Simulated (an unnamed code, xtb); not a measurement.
## Relative energy of two structures of CH5Al2Cl

Structure I: `[CH3][Al]([AlH2])[Cl]`, a singlet. Structure II: a singlet given by its coordinates. Both are isolated molecules in the gas phase, relaxed with PBE0-D3(BJ)/def2-SVP; the shapes shown needn't be the lowest conformers.

I (Å):

```csv
atom,x (Å),y (Å),z (Å)
C,-0.8043,0.7643,-0.4432
Al,-0.3608,-0.7233,0.7409
Al,-0.4060,-0.9041,3.3139
Cl,0.3094,-2.4975,-0.2372
H,-1.3584,0.4150,-1.3301
H,-1.3956,1.5519,0.0503
H,0.1257,1.2314,-0.8132
H,-1.6946,-1.4374,4.0946
H,0.8630,-0.5149,4.2044
```

II (Å):

```xyz
9

C     0.8712   -0.0899    0.5870
Al    0.3919   -1.0350   -1.0050
Al   -0.8957    0.7381    0.9738
Cl   -1.7173   -0.5272   -1.2470
H     1.6686    0.6526    0.4059
H     0.9738   -1.9899   -2.1187
H    -1.8399    0.0235    2.0385
H    -1.1339    2.2435    0.5124
H     1.2173   -0.7694    1.3861
```

Close contacts (Å): C1–Al2 1.91, C1–Al3 1.99, Al2–Al3 2.95, Al2–Cl4 2.18, Al3–Cl4 2.68, C1–H5 1.10, C1–H9 1.10, Al2–H6 1.58, Al3–H7 1.59, Al3–H8 1.59.

Quicker runs give these differences E(II) − E(I): GFN2-xTB −81.3 kJ/mol; HF/STO-3G −43.5 kJ/mol (at GFN2-xTB geometries); r2SCAN-D4/def2-SVP −22.7 kJ/mol (at GFN2-xTB geometries).

Q: Estimate E(II) − E(I) at the level CCSD(T)/def2-SVP + ΔMP2/def2-TZVPP.

A: Calculated at CCSD(T)/def2-SVP + ΔMP2/def2-TZVPP: E(II) − E(I) = −26.8 kJ/mol, so structure II lies lower.

How the difference moves with the method:

```
                             level              geometry  E(II) − E(I) (kJ/mol)  departure from the last row (kJ/mol)  job, with rough time for the two
                          GFN2-xTB              GFN2-xTB                   −81.3                                 −54.6                      optimisation
                         HF/STO-3G              GFN2-xTB                   −43.5                                 −16.8               single point, 0.3 s
                r2SCAN-D4/def2-SVP              GFN2-xTB                   −22.7                                  +4.1               single point, 3.1 s
              PBE0-D3(BJ)/def2-SVP  PBE0-D3(BJ)/def2-SVP                   −27.9                                  −1.1                optimisation, 82 s
                       HF/def2-SVP  PBE0-D3(BJ)/def2-SVP                   −17.6                                  +9.2           part of the CCSD(T) run
                      MP2/def2-SVP  PBE0-D3(BJ)/def2-SVP                   −41.0                                 −14.3           part of the CCSD(T) run
                  CCSD(T)/def2-SVP  PBE0-D3(BJ)/def2-SVP                   −31.4                                  −4.6                      single point
CCSD(T)/def2-SVP + ΔMP2/def2-TZVPP  PBE0-D3(BJ)/def2-SVP                   −26.8                                                      single point, 17 s
```

The levels shown agree on the order. The largest departure from CCSD(T)/def2-SVP + ΔMP2/def2-TZVPP is that of GFN2-xTB, 54.6 kJ/mol. The last row adds to CCSD(T) the change of the MP2 difference between the two basis sets, here +4.6 kJ/mol.

With harmonic frequencies from PBE0-D3(BJ)/def2-SVP (ideal gas, rigid rotor, one conformer each, 298.15 K, 1 atm): on the last row, ΔE + ΔZPE = −33.6 kJ/mol. A mode under 50 cm⁻¹ makes harmonic enthalpies and free energies unreliable, so none is given.

The correlated steps freeze 16 core orbitals. Programs: unnamed code, xtb 6.7.1; the last row on 1 thread of Intel(R) Xeon(R) 6975P-C (Granite Rapids) on a shared host.
